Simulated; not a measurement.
`F[SiH2]S[SiH](F)F` → `F[SiH](F)S` + `F[SiH]` at 700 K and 1 bar (silylene formation by 1,1-elimination).

Computed with an electronic-structure code on PBE0-D4/def2-TZVP structures; ΔE is electronic, products minus reactants. CCSD(T)/CBS adds triple-zeta CCSD(T) − MP2 to the extrapolated MP2 energy (def2 sets, frozen cores). This one scheme is used for every species. Each species was taken in one conformer, which may not be the lowest.

```csv
species,CCSD(T)/CBS energy (Eh),H − E (kJ/mol),S (J/(mol·K))
`F[SiH2]S[SiH](F)F`,-1277.37540,184.2,514.3
`F[SiH](F)S`,-887.80771,120.0,395.4
`F[SiH]`,-389.46371,50.0,276.0
```

H − E and S are ideal-gas, rigid-rotor, harmonic terms from PBE0-D4/def2-TZVP, for one conformer and one mirror image of each species. 1 Eh = 2625.50 kJ/mol, R = 8.31446 J/(mol·K).

Task: By hand: ΔE, ΔH, ΔS and ΔG.

Result: ΔE = (-887.80771) + (-389.46371) − (-1277.37540) = 0.10398 Eh = 273.0 kJ/mol. Δ(H − E) = 120.0 + 50.0 − 184.2 = -14.2, so ΔH = 258.8 kJ/mol. ΔS = 395.4 + 276.0 − 514.3 = 157.1 J/(mol·K). ΔG = 258.8 − 700 × (157.1)/1000 = 148.8 kJ/mol.

Task: By hand: the equilibrium constant, and the temperature at which ΔG would vanish if ΔH and ΔS stayed fixed.

Result: log₁₀ K = −ΔG/(RT ln 10) = -11.1. ΔG = 0 at ΔH/ΔS = 1647 K.

The number of gas molecules changes by +1, which sets the sign of ΔS. A doubt of 5 kJ/mol in ΔE shifts log₁₀ K by 0.4 here. Other conformers and mirror images would add mixing entropy, several J/(mol·K) or more a flexible species. Modes under 60 cm⁻¹, often nearly free rotors, make the harmonic entropy too high. These are equilibria of isolated gas molecules and say nothing of rates. Largest T1 diagnostic: 0.015 (customary marks: 0.02 for closed shells, 0.045 for open ones).

Wall times of runs on species here (3 to 9 atoms): PBE0-D4/def2-TZVP relaxation (3 runs), 3 to 59 s each; PBE0-D4/def2-TZVP vibrational analysis (3 runs), 3.7 s to 2.4 min each. They ran on 2 to 4 threads (processor not recorded). The program was a development build.
